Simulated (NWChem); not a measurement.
System: CH7AlO3; SMILES of its parts CO.[OH][AlH][OH]

```xyz
12

Al     0.1283    -0.7168    -0.3820
H      0.4544    -1.3237    -1.8154
O      1.4394    -0.3834     0.6918
H      2.3378    -0.6705     0.5278
O     -1.4139    -1.0566     0.3663
H     -1.7849    -1.9083     0.5928
C     -0.0099     2.2509     0.0187
O     -0.6406     1.0928    -0.5200
H     -0.7383     3.0717     0.0807
H      0.7897     2.5375    -0.6752
H      0.4329     2.0376     1.0019
H     -1.4413     0.8320    -0.0182
```
Atoms are numbered in this order, from 1.

All runs: NWChem. Pople sets run with spherical d functions. Coordinates come from a PBE0/def2-SVP optimisation. No frequency run checked for a minimum. Vzz is the largest principal value of the second derivative of the potential at the nucleus (NWChem prints the opposite sign); η is the asymmetry. Non-relativistic.

```tsv
level	Vzz Al1 (a.u.)	η Al1	Vzz O5 (a.u.)	η O5	Vzz O8 (a.u.)	η O8	relative time
PBE0/6-31G*	0.607	0.10	1.396	0.39	-1.549	0.82	2
PBE0/def2-TZVP	0.754	0.14	1.385	0.39	-1.606	0.84	6
Hartree-Fock/def2-SVP	0.675	0.21	1.509	0.36	-1.646	0.82	1
Hartree-Fock/cc-pVTZ	0.788	0.12	1.443	0.35	-1.651	0.83	8
```

Relative times are rough (shared machine, one core).
